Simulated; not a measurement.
`[CH3][AlH][SiH2]Br` + `OCF` → `FCO[SiH2]Br` + `[CH3][AlH2]`  (cleavage of the Si–Al bond)

Calculated with an electronic-structure code (gas phase, PBE0-D4/def2-TZVP geometries, no zero-point term in ΔE). CBS: MP2 limit from def2 TZ/QZ plus the TZ coupled-cluster correction, frozen cores. This one scheme is used for every species. For Br outer-core shells are correlated without core-valence functions, which leaves a few kJ/mol of doubt a bond. Scalar relativity is left out up to krypton. Each species was taken in one conformer, which may not be the lowest. Close contacts that the SMILES don't draw, and that count in the energies: Br···Al 2.67 Å in `[CH3][AlH][SiH2]Br`.

```json
{"species": "`[CH3][AlH][SiH2]Br`", "SCS-MP2/def2-QZVPP energy (Eh)": "-3145.73382"}
{"species": "`OCF`", "SCS-MP2/def2-QZVPP energy (Eh)": "-214.72738"}
{"species": "`FCO[SiH2]Br`", "SCS-MP2/def2-QZVPP energy (Eh)": "-3077.47912"}
{"species": "`[CH3][AlH2]`", "SCS-MP2/def2-QZVPP energy (Eh)": "-283.01818"}
```

Q: Work out ΔE.

A: ΔE = (-3077.47912) + (-283.01818) − (-3145.73382) − (-214.72738) = -0.03610 Eh = -94.8 kJ/mol. CCSD(T)/CBS gives -81.0 kJ/mol.

Largest T1 diagnostic among the species: 0.011.

In def2-TZVPP, CCSD(T) changes the Hartree–Fock value by +37.3 kJ/mol (the triples alone add +5.5 kJ/mol) and MP2 changes it by +29.9 kJ/mol. From PBE to PBE0 (25 % exact exchange), in def2-TZVPP and without D4, ΔE moves by −9.5 kJ/mol.

Wall times of runs on species here (6 to 10 atoms): PBE0-D4/def2-TZVPP single point (4 runs), 0.9 to 6 s each on 2 to 4 threads; CCSD(T)/def2-QZVPP single point, 6.2 min on 2 threads. They ran on Arm Neoverse N1 or Intel Xeon 6975P-C (where recorded). Some hosts were shared, so the times are rough. The program was a development build.
